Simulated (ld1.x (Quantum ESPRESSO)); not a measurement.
# barium: TM pseudisation with BLYP, fully relativistic reference atom.

* Element: barium
* Generator: ld1.x (Quantum ESPRESSO) 7.5
* Type: norm-conserving Troullier–Martins (Kleinman–Bylander form)
* Functional: BLYP
* Relativity: fully relativistic
* Frozen core: [Kr] 4d10
* Valence charge: 10
* Reference configuration: 5s2 5p6 5d0 6s1.5 6p0.5
* Partial waves: 5s (bound): rc 0.70 bohr; 5p (bound): rc 2.85 bohr; 5d (bound, empty): rc 3.35 bohr
* Local potential: all-electron potential smoothed inside 1.10 bohr (lloc = -1)
* Core correction: a·sin(br)/r model core, default radius (core density twice the valence density)

Open shells are filled in proportion to 2j + 1 (rel_dist='average').

Occupied shells without a wave of their own: 6p, 6s. They enter only through the test configuration that unscreens the potential, and ld1.x also counts them in the model core charge.

All-electron outer shells of the reference configuration (BLYP, scalar-relativistic, ld1.x):

```
shell  level (eV)  outermost node (bohr)  outermost maximum (bohr)
   4p     -181.20                   0.35                      0.65
   4d      -89.96                   0.32                      0.70
   5s      -34.01                   0.80                      1.47
   5p      -19.04                   0.86                      1.67
   6s       -3.40                   1.96                      4.00
   5d       -2.28                   1.00                      2.49
   6p       -1.32                   2.35                      5.40
```

Question: Does the generator finish with these settings?

Answer: No. ld1.x (Quantum ESPRESSO) 7.5 stopped with "run_pseudo: Errors in PS-KS equation": the pseudo-atom solver did not find the valence states with the expected number of nodes, which is the usual sign of a ghost state. The 5s radius of 0.70 bohr lies inside the outermost node of the all-electron wave at 0.80 bohr. Before that it printed "Warning: n=1, l=0 expected 0 nodes, found 1".

Cost: the calculation behind this lasted 1.3 s of wall time on one thread (processor not recorded).
